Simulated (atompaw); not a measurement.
## Cutoff test, neptunium, PAW (atompaw)

atompaw 4.2.0.5 input, output lines left out:

```
Np 93
GGA-PBE scalarrelativistic loggrid 2001 logderivrange -6 5 276
7 7 6 5 0 0
7 0 1.5
7 1 0
6 2 1
5 3 4
0 0 0
c
c
c
c
c
v
v
c
c
c
c
v
v
c
c
c
v
c
v
3
3.00 2.35 2.25 1.80
n
n
y
0.85
n
y
1.65
n
bloechl besselshape
4 0 ultrasoft
```

The pseudo-atom Hamiltonian at the reference potential is diagonalised in spherical Bessel functions j_l(qr) that vanish at 20 bohr, with q² up to the cutoff. All-electron valence levels (Ry): 6s -3.8886, 7s -0.4994, 6p -1.9805, 7p -0.2326, 6d -0.3651, 5f -0.5299.

How do the lowest levels (Ry) of each channel move with the cutoff, and are there ghosts?

```
cutoff (Ry)     s #1     s #2     p #1     p #2     p #3     d #1     d #2     f #1    f #2  Σ f·Δε (mRy)
          8  -3.6816  -0.4936  -1.7290  -0.2177  -0.0307  -0.3167  -0.0371  -0.1046  0.0206        3681.1
         10  -3.7974  -0.4964  -1.8538  -0.2254  -0.0328  -0.3379  -0.0394  -0.2505  0.0171        2091.8
         12  -3.8508  -0.4979  -1.9225  -0.2292  -0.0339  -0.3515  -0.0408  -0.3553  0.0161        1137.7
         18  -3.8853  -0.4993  -1.9749  -0.2322  -0.0348  -0.3638  -0.0420  -0.4811  0.0152         237.0
         21  -3.8874  -0.4994  -1.9785  -0.2324  -0.0348  -0.3647  -0.0421  -0.5028  0.0150         123.1
         25  -3.8882  -0.4994  -1.9801  -0.2326  -0.0349  -0.3649  -0.0422  -0.5202  0.0148          42.1
         30  -3.8885  -0.4994  -1.9804  -0.2326  -0.0349  -0.3650  -0.0422  -0.5271  0.0147          12.1
         35  -3.8886  -0.4994  -1.9805  -0.2326  -0.0349  -0.3650  -0.0422  -0.5292  0.0147           2.9
         45  -3.8886  -0.4994  -1.9805  -0.2326  -0.0349  -0.3650  -0.0422  -0.5298  0.0147           0.2
         50  -3.8886  -0.4994  -1.9805  -0.2326  -0.0349  -0.3650  -0.0422  -0.5299  0.0147           0.1
         55  -3.8886  -0.4994  -1.9805  -0.2326  -0.0349  -0.3650  -0.0422  -0.5299  0.0147           0.0
        400  -3.8886  -0.4994  -1.9805  -0.2326  -0.0349  -0.3650  -0.0422  -0.5299  0.0147           0.0
```

Result: no extra level below or beside the all-electron valence levels (s, p, d, f tested); 10 mRy is reached at 35 Ry and 1 mRy at 45 Ry.

The atompaw run behind this took 15 s (wall time) on one thread (processor not recorded).
